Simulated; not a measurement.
`C#C[SiH2]S` + `C=N` → `C=N[SiH2]S` + `C#C` at 298.15 K and 1 bar (ligand exchange at the Si–C bond).

Calculated with an electronic-structure code (gas phase, PBE0-D4/def2-TZVP geometries, no zero-point term in ΔE). CCSD(T)/CBS adds triple-zeta CCSD(T) − MP2 to the extrapolated MP2 energy (def2 sets, frozen cores). This one scheme is used for every species. One conformer a species, not always the lowest.

```tsv
species	CCSD(T)/CBS energy (Eh)	H − E (kJ/mol)	S (J/(mol·K))
`C#C[SiH2]S`	-765.33192	138.8	325.0
`C=N`	-94.52360	115.3	227.0
`C=N[SiH2]S`	-782.63012	169.7	328.3
`C#C`	-77.22717	80.8	200.2
```

H − E and S are ideal-gas, rigid-rotor, harmonic terms from PBE0-D4/def2-TZVP, for one conformer and one mirror image of each species. 1 Eh = 2625.50 kJ/mol, R = 8.31446 J/(mol·K).

By hand: ΔE, ΔH, ΔS and ΔG.

ΔE = (-782.63012) + (-77.22717) − (-765.33192) − (-94.52360) = -0.00177 Eh = -4.6 kJ/mol. Δ(H − E) = 169.7 + 80.8 − 138.8 − 115.3 = -3.6, so ΔH = -8.2 kJ/mol. ΔS = 328.3 + 200.2 − 325.0 − 227.0 = -23.5 J/(mol·K). ΔG = -8.2 − 298.15 × (-23.5)/1000 = -1.2 kJ/mol.

By hand: the equilibrium constant, and the temperature at which ΔG would vanish if ΔH and ΔS stayed fixed.

log₁₀ K = −ΔG/(RT ln 10) = 0.2. ΔG = 0 at ΔH/ΔS = 349 K, though so small a ΔH makes that figure unsure.

TΔS isn't small against ΔH here. The sign of ΔG lies within the doubt. A doubt of 5 kJ/mol in ΔE shifts log₁₀ K by 0.9 here. Other conformers and mirror images would add mixing entropy, several J/(mol·K) or more a flexible species. These are equilibria of isolated gas molecules and say nothing of rates. Largest T1 diagnostic: 0.013 (customary marks: 0.02 for closed shells, 0.045 for open ones).

Wall times of runs on species here (4 to 9 atoms): PBE0-D4/def2-TZVP relaxation (4 runs), 2.4 to 29 s each; PBE0-D4/def2-TZVP vibrational analysis (4 runs), 6 s to 2 min each. They ran on 2 threads of Arm Neoverse V1 or Intel Xeon Platinum 8488C (where recorded). Some hosts were shared with other jobs. The program was a development build.
